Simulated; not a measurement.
The gradient vanishes at this geometry of H6Si, reached from a start meant as SiH6 (point group C2v).

```xyz
7

Si     0.2444     0.4229     0.0000
H      1.2199    -0.0936     1.0938
H     -0.6909     1.0093     1.0938
H     -0.6512    -1.1272     0.3964
H      1.2199    -0.0936    -1.0938
H     -0.6909     1.0093    -1.0938
H     -0.6512    -1.1272    -0.3964
```
Charge 0, spin multiplicity 1.

**Question.** A frequency calculation with PBE/def2-TZVP, restricted as run follows. What does it show?

**Answer.** Saddle of order 2, 1056i, 113i cm⁻¹. Modes (cm⁻¹): 1056i, 113i, 279, 475, 764, 928, 1122, 1122, 1261, 1351, 1666, 1841 (the lowest ones). The lowest imaginary mode moves mainly H3, H6, H5, H2. Stepping along it and relaxing lowers the energy by 75.5 kcal/mol: the bonds are kept (pieces H4Si + H2), in a shape that is tetrahedral, and the point group is then Cs (saddle of order 1 or more (64i, 22i cm⁻¹; values under 40i may be noise)). Further pushes lead 0.03 kcal/mol lower still, to a very flat minimum (lowest mode 8 cm⁻¹; its symmetry is not resolved) (complex of H4Si + H2 (closest contact H···H 2.9 Å), [H][H].[SiH4]; Cs). At the end point: Distances between the pieces and their soft modes are only loosely converged.
